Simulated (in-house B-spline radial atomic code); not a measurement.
# Ionising neutral hassium with different functionals

Computed with an all-electron radial atomic-structure program (B-spline basis): four-component Dirac-Coulomb Hamiltonian, Fermi nucleus of rms radius 5.96664 fm, spin-restricted, spherical fractional occupations for the functionals. The ionisation energy is the difference of two self-consistent energies, [Rn] 5f14 6d6 7s2 → [Rn] 5f14 6d5 7s2, without Breit or QED terms; ε is the level of the shell that loses the electron (mean over j). The electron is taken from both j subshells in proportion to 2j + 1, so the result is a j average, not the step between ground levels.

Hybrids are left out here: with spherical fractional occupations of an open shell their exact exchange keeps a self-interaction that integer-occupation calculations don't have.

```tsv
method	rung	ΔSCF (eV)	-ε(6d) (eV)
LDA VWN5	LDA	9.85	5.49
relativistic LDA	LDA	9.89	5.52
LDA PW92	LDA	9.84	5.48
LDA exchange-only	LDA	8.59	4.32
PBE	GGA	9.59	5.26
PBEsol	GGA	9.64	5.29
BLYP	GGA	9.45	5.12
RPBE	GGA	9.53	5.20
PW91	GGA	9.66	5.32
BP86	GGA	9.73	5.39
AM05	GGA	9.61	5.26
OLYP	GGA	9.48	5.11
```

Problem. How do they compare with the NIST value?

Solution. NIST lists 7.6 eV ± 0.5 (semi-empirical, ground level to ground level). Errors run from +0.99 to +2.29 eV. The correlated functionals all miss on the same side by more than they spread, so the cause is common to them (Breit-QED terms, spin polarisation, the choice among j levels, multiplet and fine-structure energies, or a listed next ion that isn't the cheapest removal here) and closeness doesn't rank the functionals.

Run times: 12 timed runs behind this took 5.8 to 8.1 s of wall time each (median 6.3 s), on one thread (processor not recorded).
